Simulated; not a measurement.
Values are calculated unless marked as measured or tabulated.
All-electron atom: the lead ion Pb3+ in [Kr] 4d10 4f14 5s2 5p5.5 5d10 6s1 6d0.5 (fractional occupations, a model configuration). Level of theory: Dirac Kohn-Sham, LDA (Slater exchange, VWN5 correlation), spin-unpolarised, spherical densities, finite nucleus; open shells fill j = l - 1/2 first; Fermi nuclear charge, rms radius 5.5012 fm (a radial shooting solver on a logarithmic mesh with Libxc functionals).

Normalised radial functions P(r) = r R(r) (large component), r in bohr:

```
   r/bohr * 4f7/2, o 6s1/2 (the largest magnitude, 1.52, reaches the edge; | marks zero, & curves that meet)
 0.003403                             *o
 0.003993                             *o
 0.004649                             * o
 0.005455                             * o
 0.006351                             * o
 0.007453                             * o
 0.008676                             * o
  0.01018                             *o
  0.01185                             *o
  0.01391                             *o
  0.01619                             &
    0.019                             &
  0.02212                            o*
  0.02596                            o*
  0.03022                           o *
  0.03547                           o *
  0.04129                          o  *
  0.04845                           o |*
   0.0564                           o |*
  0.06619                            o| *
  0.07706                             o  *
  0.09043                             | o *
   0.1053                             |  o  *
   0.1235                             |   o   *
   0.1438                             |  o       *
   0.1688                             | o            *
   0.1965                             o                 *
   0.2306                          o  |                     *
   0.2684                        o    |                        *
    0.315                        o    |                          *
   0.3667                         o   |                          *
   0.4303                             o                         *
    0.501                             |  o                   *
   0.5879                             |      o           *
   0.6844                             |       o      *
   0.8032                             |     o    *
    0.935                             | o    *
    1.097                          o  |   *
    1.277                     o       | *
    1.499                o            |*
    1.745              o              |*
    2.048               o             *
    2.384                 o           *
    2.798                    o        *
    3.257                       o     *
    3.822                          o  *
     4.45                            o*
    5.222                            o*
    6.079                             &
    7.133                             &
    8.304                             &
    9.745                             &
    11.35                             &
```

4f7/2: eigenvalue -165.34 eV, 0 radial nodes, <r> = 0.457 bohr, 90 % of the charge inside 0.725 bohr. 6s1/2: eigenvalue -40.427 eV, 5 radial nodes at r = 0.0187, 0.0754, 0.194, 0.437, 1.01 bohr, <r> = 2.05 bohr, 90 % of the charge inside 2.93 bohr.

Cost: the run behind this took 0.17 s on one thread (processor not recorded).
